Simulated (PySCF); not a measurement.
H3ClO2SSi (SMILES O[Si](O)(S)Cl), singlet, geometry from GFN2-xTB.

Here is a job for PySCF.
```python
from pyscf import gto, scf, dft, solvent

mol = gto.Mole()
mol.atom = '''
    O     0.05710761   -0.81059753   -1.63332814
    Si    0.03039560   -0.33345742   -0.09460735
    O     0.34591804   -1.62144003    0.83152809
    S     1.57541490    1.12882407    0.16140566
    Cl   -1.78610166    0.43367429    0.35538332
    H    -0.12510957   -1.71511959   -1.87792569
    H     0.48558017   -1.54779019    1.77192428
    H     1.14687538    1.95396604   -0.77910242
'''
mol.basis = '6-31g'
mol.verbose = 4
mol.build()

mf = dft.RKS(mol)
mf.xc = 'm062x'
mf = mf.ddCOSMO()
mf.with_solvent.eps = 1.8819
mf.kernel()
```

Task: What dipole moment does M062X/6-31G, ddCOSMO(n-hexane) (PySCF) give?

Result: 1.39 D

Task: Predict the number of basis functions from M062X/6-31G, ddCOSMO(n-hexane).

Result: 63

Task: What Mulliken (on the basis functions themselves) charges in atom order does M062X/6-31G, ddCOSMO(n-hexane) give?

Result: O1 -0.80, Si2 1.04, O3 -0.80, S4 -0.24, Cl5 -0.23, H6 0.46, H7 0.46, H8 0.11

Task: Give the nuclear repulsion energy at the level M062X/6-31G, ddCOSMO(n-hexane).

Result: 380.9071 Eh

Task: What HOMO-LUMO gap does M062X/6-31G, ddCOSMO(n-hexane) give?

Result: 9.89 eV

Task: Estimate the HOMO energy that M062X/6-31G, ddCOSMO(n-hexane) returns for this input.

Result: -9.15 eV
